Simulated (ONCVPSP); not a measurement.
PBEsol ONCV dataset for manganese, scalar-relativistic all-electron reference.

ONCVPSP 4.0.1 input, shortened (lines: element, Z, core and valence counts, functional; n l f; lmax; l rc ep ncon nbas qcut; lloc lpopt rc5 dvloc0; l nproj debl; icmod fcfact rcfact), PBEsol, scalar-relativistic:

```
  Mn 25.00    3    4  -116133      upf
    1    0    2.00
    2    0    2.00
    2    1    6.00
    3    0    2.00
    3    1    6.00
    3    2    5.00
    4    0    2.00
    2
    0    1.40    0.00    3    6    9.40
    1    1.45    0.00    4    8    9.30
    2    1.45    0.00    4    8    9.60
    4    5    1.25    0.00
    0    2    3.80
    1    2    0.35
    2    1    1.40
    2    0.20    0.70
```

In the p channel the program set the typed energies aside and used -2.002, 0.250 Ha.

All-electron outer shells of the reference configuration (PBEsol, scalar-relativistic, ld1.x):

```csv
shell,level (eV),outermost node (bohr),outermost maximum (bohr)
2p,-629.76,–,0.19
3s,-85.64,0.34,0.74
3p,-54.48,0.31,0.75
3d,-6.79,–,0.76
4s,-5.12,1.05,2.51
```

Calculated quality:

```
Cutoffs needed             : 40 Ha and 46 Ha (the cutoffs (Ha) at which the residual kinetic energy of the hardest occupied pseudo-wave falls to 1 and 0.1 mHa per electron)
Ghost test                 : no bound ghost flagged; GHOST(+) flags only above 600 eV
Largest excitation error   : -297 meV (all-electron minus pseudo) for 3s1 3p6 3d5 4s2, out of 4 test configurations
rms error of d²Exc/dni dnj : 2.08 mHa without and 1.10 mHa with the model core
```

Generation and tests took about 2.4 s on one core of a shared server CPU.
